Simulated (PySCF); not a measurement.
## Static response to an electric field

Species: CH11GeNSi2.
Structure used (PBE0-D3(BJ)/def2-SVP), in Å, numbered top down from 1:
```
atom  x, y, z in Å
C1    -2.091   -0.547    0.372
Ge2   -0.836    0.805   -0.247
N3     0.874    0.335    0.327
Si4    1.303   -1.358    0.388
Si5    2.069    1.569    0.652
H6    -3.114   -0.262    0.084
H7    -1.869   -1.527   -0.075
H8    -2.045   -0.638    1.467
H9    -1.145    2.187    0.358
H10   -0.855    0.900   -1.789
H11    0.797   -2.074   -0.826
H12    0.731   -2.053    1.584
H13    2.792   -1.481    0.435
H14    3.054    1.061    1.655
H15    2.831    1.985   -0.570
H16    1.389    2.784    1.197
```

Level: CAM-B3LYP/def2-SVPD (PySCF), static field, nuclei fixed, core orbitals frozen in the response. The polarisability tensor in these axes (au):

```
x   111.65   3.58   3.40
y     3.58 107.00  -1.40
z     3.40  -1.40  90.92
```

Q: Give the principal values, the mean and the anisotropy Δα = √{½[(α1 − α2)² + (α2 − α3)² + (α1 − α3)²]}.

A: Principal values 90.15, 105.59 and 113.83 au; mean 103.19 au = 15.29 Å³ = 17.01 × 10⁻⁴⁰ C²·m²/J; Δα = 20.83 au (20 % of the mean).

Q: What is the dipole moment, and where does it point?

A: (-1.28, -0.23, -0.01) D, 1.30 D in size, pointing from the negative to the positive side. Measured along this direction, the outermost atoms are H14 and H15 at the negative end and H6 at the positive end.

Q: Traceless (Buckingham) quadrupole moment about the centre of nuclear charge: eigenvalues?

A: -1.32, -0.93, 2.25 D·Å. The values depend on the origin, since the dipole doesn't vanish. The electronic extent ⟨r²⟩ about the same centre is 1249 bohr², a root-mean-square distance of 2.04 Å for the 84 electrons.

Q: Refractivity n − 1 of an ideal gas of it at 273.15 K and 1 atm, from the electronic α?

A: N = p/kT = 2.6868 × 10¹⁹ cm⁻³, so n − 1 = 2π × N × 15.29 × 10⁻²⁴ cm³ = 2581 × 10⁻⁶ at long wavelengths.

Q: Find the Langevin capture rate constant for NO+ (29.998 u) meeting this molecule (166.964 u), k = 2.342 × 10⁻⁹ cm³/s × √(α in Å³ / reduced mass in u).

A: The reduced mass is 25.43 u, so k = 1.82 × 10⁻⁹ cm³/s. The formula leaves out the permanent dipole, which adds to the capture rate.

Geometry: PBE0-D3(BJ)/def2-SVP, one conformer, isolated molecule. The calculation is non-relativistic, for germanium too.

Timing: the TDDFT CAM-B3LYP/def2-SVPD run behind this (16 atoms in its input) took 1.8 min of wall time on one thread (processor not recorded).
